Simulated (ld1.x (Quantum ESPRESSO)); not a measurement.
**Sc (Z = 21): excitation energies, all-electron against RRKJ**

Sc (Z = 21), norm-conserving RRKJ (Kleinman–Bylander form), made with ld1.x (Quantum ESPRESSO) 7.5 (PBE, scalar-relativistic). Core [Ne], reference 3s2 3p6 3d1 4s2 4p0. Waves: 3s (bound): rc 0.94 bohr; 3p (bound): rc 0.94 bohr; 3d (bound): rc 1.76 bohr. Local part: the d channel. Core correction: a·sin(br)/r model core inside 0.85 bohr. rho0 = 0.02.

Occupied shells without a wave of their own: 4s. They enter only through the test configuration that unscreens the potential, and ld1.x also counts them in the model core charge.

Energies are relative to the spin-unpolarised reference configuration 3s2 3p6 3d1 4s2 4p0; without spin polarisation the order of configurations can differ from experiment.

ld1.x takes every shell without a wave as core, so the model core holds the 4s electrons as well and exchange and correlation see them twice. This cancels in the reference configuration, but the file is broken for other ones, and its errors say nothing about a proper core correction.

```tsv
valence configuration	charge	ΔE all-electron (eV)	error AE − PS (meV)
3s2 3p6 3d1 4s1 4p0	+1	6.897	-70
3s2 3p6 3d1 4s0 4p0	+2	19.665	-488
3s2 3p6 3d0 4s0 4p0	+3	44.535	-576
3s2 3p6 3d1 4s1.5 4p0	+0.5	2.754	+1.5
3s2 3p6 3d0 4s2 4p0	+1	8.381	+1.0
3s2 3p6 3d2 4s1 4p0	0	1.668	+24
3s2 3p6 3d1 4s0 4p1	+1	10.327	-28
```

Time and hardware: the run behind this took 1.4 s of wall time on one thread (processor not recorded).
